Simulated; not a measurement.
Reactions of dimethyl ether, C₂H₆O.

Gas-phase electronic energies from the program, PBE0-D4/def2-TZVP geometries. CCSD(T)/CBS adds triple-zeta CCSD(T) − MP2 to the extrapolated MP2 energy (def2 sets, frozen cores). This one scheme is used for every species, atoms too. Functionals use def2-TZVPP. No spin–orbit coupling; open shells (•) take unrestricted orbitals. Spin–orbit coupling would lower the free atoms: a little for C, Cl, O. Bonds to Ga, Se are less sure, by a few kJ/mol each and by 10 to 20 or more in all where they break to atoms, as the def2 sets lack core-valence functions. Scalar relativity is left out up to krypton. Each species was taken in one conformer, which may not be the lowest.

| reaction | ωB97M-V (kcal/mol) | PBE0-D4 (kcal/mol) | B2PLYP (kcal/mol) |
| --- | --- | --- | --- |
| `COC` + `[SiH3]`• → `[CH2]OC`• + SiH₄ | 5.4 | 7.4 | 6.0 |
| `COC` + `[GaH2][SeH]` → `C[Se][GaH2]` + CH₃OH | -6.0 | -6.6 | -6.1 |
| `COC` → `[CH2]` (triplet) + CH₃OH | 95.9 | 94.5 | 93.6 |
| `COC` → 2 C• + 6 H• + O• | 799.7 | 798.6 | 791.4 |
| `COC` + Cl• → `[CH2]OC`• + HCl | -4.6 | -5.5 | -3.6 |
| `COC` + `N=CCCl` → `C/N=C\CCl` + CH₃OH | -0.2 | -1.3 | -0.7 |
| `COC` + `[OH]`• → `[CH2]OC`• + H₂O | -21.3 | -21.6 | -21.7 |
| `COC` + `F[C](F)F`• → `[CH2]OC`• + `FC(F)F` | -10.7 | -8.9 | -9.7 |
| `COC` + `OBCl` → `COBCl` + CH₃OH | 4.1 | 4.1 | 3.9 |
| `COC` → `[CH3]`• + `C[O]`• | 89.3 | 86.3 | 86.4 |

(1) Give the CCSD(T)/CBS values in the same order. (Best estimate.)

Largest T1 diagnostic: 0.019, for `C[O]`•.

Answers

(1) The calculation gave: 6.7, -7.6, 94.5, 798.6, -3.7, -1.3, -22.6, -10.5, 3.7, 91.3 kcal/mol.

Wall times of runs on species here (2 to 11 atoms): PBE0-D4/def2-TZVPP single point (19 runs), 0.2 to 3.7 s each; wB97M-V/def2-TZVPP single point (19 runs), 0.55 to 11 s each; PBE0-D4/def2-TZVP relaxation (19 runs), 0.65 to 99 s each; PBE0-D4/def2-TZVP vibrational analysis (18 runs), 0.8 to 96 s each. They ran on 2 to 4 threads of various AMD EPYC and Arm Neoverse processors (where recorded). Some hosts were shared with other jobs. The program was a development build.
